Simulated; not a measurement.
Reactions of H$_{8}$OSi$_{2}$Sn, SMILES `[SiH3][SiH2][O][SnH3]`.

Computed with an electronic-structure code on PBE0-D4/def2-TZVP structures; ΔE is electronic, products minus reactants. CBS: MP2 limit from def2 TZ/QZ plus the TZ coupled-cluster correction, frozen cores. DFT in def2-TZVPP. def2 core potentials past Kr. For Ge, Se, Sn outer-core shells are correlated without core-valence functions, which leaves a few kJ/mol of doubt a bond. Scalar relativity is left out up to krypton. Each species was taken in one conformer, which may not be the lowest.

```tsv
reaction	CCSD(T)/CBS(def2) (eV)
`[SiH3][SiH2][O][SnH3]` + `F[SiH2][GeH3]` → `F[SiH2][GeH2][SiH3]` + `[SiH3][O][SnH3]`	-0.28
`[SiH3][SiH2][O][SnH3]` + `NB[SeH]` → `NB[Se][SiH3]` + `[SiH3][O][SnH3]`	?
`[SiH3][SiH2][O][SnH3]` + `OCF` → `FC[O][SnH3]` + `O[SiH2][SiH3]`	?
`[SiH3][SiH2][O][SnH3]` + `F[Si](F)(F)[SiH3]` → `F[Si](F)(F)[SnH3]` + `[SiH3]O[SiH2][SiH3]`	-0.89
`[SiH3][SiH2][O][SnH3]` + `CBO` → `CBO[SiH2][SiH3]` + `[OH][SnH3]`	0.31
`[SiH3][SiH2][O][SnH3]` + `B[CH2][GeH2][Cl]` → `Cl[SiH2][O][SnH3]` + `B[CH2][GeH2][SiH3]`	-0.70
```

Question: Fill in the missing values. (Estimate.)

Answer: Computed: `[SiH3][SiH2][O][SnH3]` + `NB[SeH]` → `NB[Se][SiH3]` + `[SiH3][O][SnH3]`: -0.66 eV; `[SiH3][SiH2][O][SnH3]` + `OCF` → `FC[O][SnH3]` + `O[SiH2][SiH3]`: +0.16 eV.

Largest T1 diagnostic: 0.014, for `[SiH3][SiH2][O][SnH3]`.

Wall times of runs on species here (6 to 14 atoms): PBE0-D4/def2-TZVPP single point (18 runs), 0.8 to 5.5 s each; PBE0-D4/def2-TZVP vibrational analysis (13 runs), 21 s to 11 min each. They ran on 2 to 4 threads of various AMD EPYC, Arm Neoverse and Intel Xeon processors (where recorded). Some hosts were shared with other jobs. The program was a development build.
